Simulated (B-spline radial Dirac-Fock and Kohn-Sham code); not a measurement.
Compton profile of Lr²⁵⁺

System: lawrencium as Lr²⁵⁺, [Xe] 4f14 5d10.

Method: the impulse approximation on configuration-average Dirac-Fock orbitals. Computed with a radial finite-basis atomic code. pz is in atomic units of momentum; subshell profiles are per electron, for a selection of subshells; open shells are spread over both j values by their weights.

```csv
pz,J total,J 3s1/2,J 3d3/2,J 5p3/2,J 5d5/2
0,4.351,0.0491,0.0210,0.127,0.103
0.42,4.338,0.0490,0.0210,0.127,0.103
0.6,4.324,0.0489,0.0210,0.127,0.103
0.86,4.294,0.0487,0.0210,0.126,0.103
1.2,4.237,0.0483,0.0210,0.124,0.103
1.7,4.109,0.0474,0.0210,0.116,0.102
2.5,3.785,0.0456,0.0210,0.0920,0.0949
3.6,3.159,0.0421,0.0210,0.0488,0.0703
5.1,2.367,0.0362,0.0210,0.0164,0.0291
7.3,1.742,0.0265,0.0208,0.0124,0.00735
10,1.238,0.0159,0.0202,0.00597,0.00628
15,0.6338,0.00560,0.0172,0.00145,0.00146
21,0.3351,0.00373,0.0114,0.000915,0.000533
31,0.1433,0.00285,0.00416,0.000127,0.000342
44,0.05961,0.000791,0.000930,9.69e-05,8.08e-05
63,0.02249,0.000129,0.000119,4.05e-05,9.01e-06
89,0.008873,0.000108,1.18e-05,8.63e-06,< 1e-6
```

J(0) = 4.351. The 5d5/2 subshell gives the largest part, 14 %.

Mean momentum ⟨p⟩ by subshell (a.u.): 1s1/2 142, 2s1/2 50.0, 2p1/2 64.2, 2p3/2 47.3, 3s1/2 24.1, 3p1/2 28.6, 3p3/2 23.6, 3d3/2 28.3, 3d5/2 27.0, 4s1/2 13.1, 4p1/2 14.7, 4p3/2 12.7, 4d3/2 14.4, 4d5/2 13.8, 4f5/2 15.4, 4f7/2 15.1, 5s1/2 7.11, 5p1/2 7.73, 5p3/2 6.91, 5d3/2 7.40, 5d5/2 7.17.
